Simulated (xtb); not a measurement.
Relaxation of SnI2 (intended: SMILES [I][Sn][I]; positions of Sn1 and I3 exchanged). Method: GFN2-xTB (xtb 6.7.1).

```bash
xtb start.xyz --gfn 2 --chrg 0 --uhf 0 --ohess vtight --cycles 600 --iterations 500
```

```xyz
3

Sn    -1.871519    -0.858944     0.838870
I      1.543656     0.093969    -1.598817
I      0.327889     0.765114     0.759948
```

Output:

```
   -------------------------------------------------
          |                Calculation Setup                |
           -------------------------------------------------

          program call               : xtb start.xyz --gfn 2 --chrg 0 --uhf 0 --ohess vtight --cycles 600 --iterations 500
          coordinate file            : start.xyz


           -------------------------------------------------
          |                 G F N 2 - x T B                 |
           -------------------------------------------------

        Reference                      10.1021/acs.jctc.8b01176
      * Hamiltonian:
        H0-scaling (s, p, d)           1.850000    2.230000    2.230000
        zeta-weighting                 0.500000
      * Dispersion:
        s8                             2.700000
        a1                             0.520000
        a2                             5.000000
        s9                             5.000000
      * Repulsion:
        kExp                           1.500000    1.000000
        rExp                           1.000000
      * Coulomb:
        alpha                          2.000000
        third order                    shell-resolved
        anisotropic                    true
        a3                             3.000000
        a5                             4.000000
        cn-shift                       1.200000
        cn-exp                         4.000000
        max-rad                        5.000000


          ...................................................
          :                      SETUP                      :
          :.................................................:
          :  # basis functions                  30          :
          :  # atomic orbitals                  27          :
          :  # shells                            9          :
          :  # electrons                        18          :
          :  max. iterations                   500          :
          :  Hamiltonian                  GFN2-xTB          :
          :  restarted?                      false          :
          :  GBSA solvation                  false          :
          :  PC potential                    false          :
          :  electronic temp.          300.0000000     K    :
          :  accuracy                    1.0000000          :
          :  -> integral cutoff          0.2500000E+02      :
          :  -> integral neglect         0.1000000E-07      :
          :  -> SCF convergence          0.1000000E-05 Eh   :
          :  -> wf. convergence          0.1000000E-03 e    :
          :  Broyden damping             0.4000000          :
          :  net charge                          0          :
          :  unpaired electrons                  0          :
          ...................................................

 iter      E             dE          RMSdq      gap      omega  full diag
   1     -6.0650555 -0.606506E+01  0.356E+01    0.25       0.0  T
   2     -0.9698502  0.509521E+01  0.725E+01    0.01       1.0  T
   3     -8.5643399 -0.759449E+01  0.366E+01    5.71       1.0  T
   4     -8.8203246 -0.255985E+00  0.265E+01    4.74       1.0  T
   5     -9.1266321 -0.306308E+00  0.162E+01    2.89       1.0  T
   6     -9.3441415 -0.217509E+00  0.139E+01    1.85       1.0  T
   7     -9.3229347  0.212069E-01  0.139E+01    1.90       1.0  T
   8     -9.7243590 -0.401424E+00  0.239E+01    0.47       1.0  T
   9     -9.6369957  0.873633E-01  0.132E+01    0.83       1.0  T
  10     -6.3576175  0.327938E+01  0.383E+01    0.15       1.0  T
  11     -6.7044305 -0.346813E+00  0.331E+01    0.12       1.0  T
  12     -9.7224327 -0.301800E+01  0.102E+01    0.70       1.0  T
  13     -9.7426421 -0.202093E-01  0.117E+01    0.61       1.0  T
  14     -9.6247672  0.117875E+00  0.760E+00    1.00       1.0  T
  15     -9.6554142 -0.306470E-01  0.748E+00    0.94       1.0  T
  16     -9.6757996 -0.203854E-01  0.600E+00    0.88       1.0  T
  17     -9.7070824 -0.312828E-01  0.556E+00    0.80       1.0  T
  18     -9.7238032 -0.167209E-01  0.479E+00    0.74       1.0  T
  19     -9.7455112 -0.217080E-01  0.463E+00    0.65       1.0  T
  20     -9.7463953 -0.884130E-03  0.459E+00    0.65       1.0  T
  21     -9.7480603 -0.166496E-02  0.446E+00    0.64       1.0  T
  22     -9.7484228 -0.362529E-03  0.437E+00    0.64       1.0  T
  23     -9.7507192 -0.229639E-02  0.302E+00    0.62       1.0  T
  24     -9.7513571 -0.637915E-03  0.205E+00    0.62       1.0  T
  25     -9.7515236 -0.166495E-03  0.143E+00    0.62       1.0  T
  26     -9.7515586 -0.349491E-04  0.935E-01    0.63       1.0  T
  27     -9.7515976 -0.390559E-04  0.592E-01    0.63       1.0  T
  28     -9.7517044 -0.106822E-03  0.402E-01    0.63       1.0  T
  29     -9.7517740 -0.695261E-04  0.341E-01    0.62       1.0  T
  30     -9.7517980 -0.240662E-04  0.266E-01    0.62       1.0  T
  31     -9.7518076 -0.953126E-05  0.151E-01    0.62       1.0  T
[...]
         2        2.0000           -0.7345022             -19.9868
         3        2.0000           -0.7218708             -19.6431
         4        2.0000           -0.4481261             -12.1941
         5        2.0000           -0.4350629             -11.8387
         6        2.0000           -0.4244246             -11.5492
         7        2.0000           -0.4200277             -11.4295
         8        2.0000           -0.4156319             -11.3099
         9        2.0000           -0.4111673             -11.1884 (HOMO)
        10                         -0.2691698              -7.3245 (LUMO)
        11                         -0.2040132              -5.5515
        12                         -0.1940639              -5.2807
        13                         -0.1109293              -3.0185
        14                         -0.0892291              -2.4280
        15                         -0.0662344              -1.8023
        16                         -0.0082467              -0.2244
        17                          0.0151562               0.4124
        18                          0.0330929               0.9005
        19                          0.0377035               1.0260
        20                          0.0416123               1.1323
       ...                                ...                  ...
        27                          0.9559213              26.0119
      -------------------------------------------------------------
                  HL-Gap            0.1419974 Eh            3.8639 eV
             Fermi-level           -0.3401686 Eh           -9.2565 eV

     #   Z          covCN         q      C6AA      α(0)
     1  50 Sn       1.737     0.435   441.807    45.176
     2  53 I        0.879    -0.218   388.107    34.009
     3  53 I        0.879    -0.218   388.108    34.009

 Mol. C6AA /au·bohr⁶  :       3622.165621
 Mol. C8AA /au·bohr⁸  :     372830.909576
Molecule has the following symmetry elements: (C2) 2*(sigma)
It seems to be the C2v point group
 Mol. α(0) /au        :        113.193040


Wiberg/Mayer (AO) data.
largest (>0.10) Wiberg bond orders for each atom

 ---------------------------------------------------------------------------
     #   Z sym  total        # sym  WBO       # sym  WBO       # sym  WBO
 ---------------------------------------------------------------------------
     1  50 Sn   2.534 --     2 I    1.267     3 I    1.267
     2  53 I    1.282 --     1 Sn   1.267
     3  53 I    1.282 --     1 Sn   1.267
 ---------------------------------------------------------------------------

Topologies differ in total number of bonds
Writing topology from bond orders to xtbtopo.mol

molecular dipole:
                 x           y           z       tot (Debye)
 q only:       -1.116      -0.842       0.014
   full:       -2.976      -2.245       0.036       9.475
molecular quadrupole (traceless):
                xx          xy          yy          xz          yz          zz
 q only:        3.419       2.225       2.058       2.611      -3.632      -5.477
  q+dip:       10.093       6.651       6.029       7.638     -10.628     -16.122
   full:       10.236       4.644       7.254       9.527     -13.131     -17.490

           -------------------------------------------------
          |                Geometry Summary                 |
           -------------------------------------------------

      molecular mass/u    :      372.5190564
   center of mass at/Å    :        0.0199026       0.0150551      -0.0002427
  moments of inertia/u·Å² :        0.2335879E+03   0.1165592E+04   0.1399180E+04
rotational constants/cm⁻¹ :        0.7216825E-01   0.1446272E-01   0.1204822E-01

           -------------------------------------------------
          |               Frequency Printout                |
           -------------------------------------------------
 projected vibrational frequencies (cm⁻¹)
eigval :       -0.00    -0.00     0.00     0.00     0.00     0.00
eigval :       57.92   209.23   217.91
 reduced masses (amu)
   1:121.86   2:124.60   3:126.02   4:123.82   5:125.28   6:125.49   7:125.37   8:122.86
   9:122.25
 IR intensities (km·mol⁻¹)
   1: 12.12   2:  1.99   3:  0.53   4:  3.39   5:  0.62   6:  0.31   7:  4.94   8: 15.69
   9: 14.77
 Raman intensities (Ä⁴*amu⁻¹)
   1:  0.00   2:  0.00   3:  0.00   4:  0.00   5:  0.00   6:  0.00   7:  0.00   8:  0.00
   9:  0.00
 output can be read by thermo (or use thermo option).
 writing <g98.out> molden fake output.
 recommended (thermochemical) frequency scaling factor: 1.0
           -------------------------------------------------
          |             Thermodynamic Functions             |
           -------------------------------------------------

c2v symmetry found (for desy threshold:  0.10E+00) used in thermo

          ...................................................
          :                      SETUP                      :
          :.................................................:
          :  # frequencies                           3      :
          :  # imaginary freq.                       0      :
          :  linear?                             false      :
          :  only rotor calc.                    false      :
          :  symmetry                              c2v      :
          :  rotational number                       2      :
          :  scaling factor                  1.0000000      :
          :  rotor cutoff                   50.0000000 cm⁻¹ :
          :  imag. cutoff                  -20.0000000 cm⁻¹ :
          :.................................................:

    mode    ω/cm⁻¹     T·S(HO)/kcal·mol⁻¹    T·S(FR)/kcal·mol⁻¹   T·S(vib)
   ------------------------------------------------------------------------
       1     57.92    -1.34967 ( 64.29%)    -1.01290 ( 35.71%)    -1.22943
       2    209.23    -0.61132 ( 99.67%)    -0.63248 (  0.33%)    -0.61138
       3    217.91    -0.58925 ( 99.72%)    -0.62043 (  0.28%)    -0.58934
   ------------------------------------------------------------------------

   temp. (K)  partition function   enthalpy   heat capacity  entropy
                                   cal/mol     cal/K/mol   cal/K/mol   J/K/mol
 298.15  VIB   9.92                 1191.022      5.260      8.151
         ROT  0.745E+06              888.752      2.981     29.852
         INT  0.739E+07             2079.775      8.241     38.003
         TR   0.696E+28             1481.254      4.968     43.618
         TOT                        3561.0285    13.2088    81.6215   341.5044

       T/K    H(0)-H(T)+PV         H(T)/Eh          T*S/Eh         G(T)/Eh
   ------------------------------------------------------------------------
    298.15    0.567486E-02    0.677992E-02    0.387810E-01   -0.320011E-01
   ------------------------------------------------------------------------

         :::::::::::::::::::::::::::::::::::::::::::::::::::::
         ::                  THERMODYNAMIC                  ::
         :::::::::::::::::::::::::::::::::::::::::::::::::::::
         :: total free energy          -9.943097811707 Eh   ::
         ::.................................................::
         :: total energy               -9.911096715447 Eh   ::
         :: zero point energy           0.001105060237 Eh   ::
         :: G(RRHO) w/o ZPVE           -0.033106156498 Eh   ::
         :: G(RRHO) contrib.           -0.032001096261 Eh   ::
         :::::::::::::::::::::::::::::::::::::::::::::::::::::

optimized geometry written to: xtbopt.xyz


           -------------------------------------------------
          | TOTAL ENERGY               -9.911096715447 Eh   |
          | TOTAL ENTHALPY             -9.904316795052 Eh   |
          | TOTAL FREE ENERGY          -9.943097811707 Eh   |
          | GRADIENT NORM               0.000003947548 Eh/α |
          | HOMO-LUMO GAP               3.863946312900 eV   |
           -------------------------------------------------
```

Outcome: the intended bonds are there; minimum. The atoms rearrange from the Sn–I–I chain of the start to bent I–Sn–I (RMSD 1.15 Å between start and end). Bonds are judged by distance (1.2 times the sum of covalent radii, 1.32 for bridging hydrogen, 1.5 where pieces are held stiffly; atoms across a flat four-ring of two O, N, S or halogen bridges, and doubly bridged s-block atoms, are not joined).
